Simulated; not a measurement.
Reaction (silylene formation by 1,1-elimination): `CC[SiH](N)F` → `CC[Si]F` + NH₃

Calculated with an electronic-structure code (gas phase, PBE0-D4/def2-TZVP geometries, no zero-point term in ΔE). CCSD(T)/CBS adds triple-zeta CCSD(T) − MP2 to the extrapolated MP2 energy (def2 sets, frozen cores). This one scheme is used for every species. Functionals use def2-TZVPP. B3LYP here is the variant with VWN-RPA as its local correlation; programs differ in this. Each species was taken in one conformer, which may not be the lowest.

```tsv
level	ΔE (kJ/mol)
B3LYP-D4	260.4
RPA@PBE/def2-TZVPP	248.0
```

**Question.** What does CCSD(T)/CBS give? (Estimate.)

**Answer.** The calculation gave: +268.1 kJ/mol. The listed levels differ from it by -7.7, -20.1 kJ/mol.

Largest T1 diagnostic among the species: 0.013.

From r2SCAN to r2SCAN0 (25 % exact exchange), in def2-TZVPP and without D4, ΔE moves by +7.1 kJ/mol. Leaving LDA and LC-ωPBE aside and taking each functional with its dispersion term where it has one, the values, not all of them listed here, spread over 47.1 kJ/mol, from BLYP-D4 to r2SCAN0-D4. LDA lies +36.3 kJ/mol from PBE without D4. At CCSD(T), def2-SVP lies −16.2 kJ/mol from the extrapolated value and def2-TZVPP −3.4 kJ/mol.

CCSD(T)/CBS has its own doubt, a few kJ/mol and more with outer-core shells, so smaller differences from it don't rank the levels.

Wall-clock times of runs on species here (4 to 13 atoms): BLYP-D4/def2-TZVPP single point (3 runs), 0.46 to 2.1 s each; PBE0-D4/def2-TZVP vibrational analysis (3 runs), 7.5 s to 3.1 min each. They ran on 2 to 4 threads of AMD EPYC 7R13 or Arm Neoverse V2 (where recorded). Some hosts were shared, so the times are rough. The program was a development build.
